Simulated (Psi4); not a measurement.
Input for Psi4:
```
memory 2 GB

molecule {
1 1
  C    -1.07175812    0.22592028   -1.22993607
  C     0.05452937    0.08696644   -0.32398934
  C     1.41248998    0.31471623   -0.78567211
  Cl   -0.21158326   -0.33507559    1.24940613
  H    -1.38008408    1.28080775   -1.23721118
  H    -0.79585246   -0.00096702   -2.26031663
  H    -1.94708572   -0.34181909   -0.91872643
  H     1.80922614   -0.63456906   -1.17219178
  H     2.09125907    0.61704149    0.01054638
  H     1.44788511    1.01017346   -1.62441962
}

set basis sto-3g

energy('b3lyp')
print_variables()
```

Q: What is the computed nuclear repulsion energy (B3LYP/STO-3G in Psi4)?

A: 159.8995 Eh

Q: What is the computed number of basis functions (B3LYP/STO-3G)?

A: 30

Q: What is the computed total energy (B3LYP/STO-3G)?

A: -571.4052 Eh
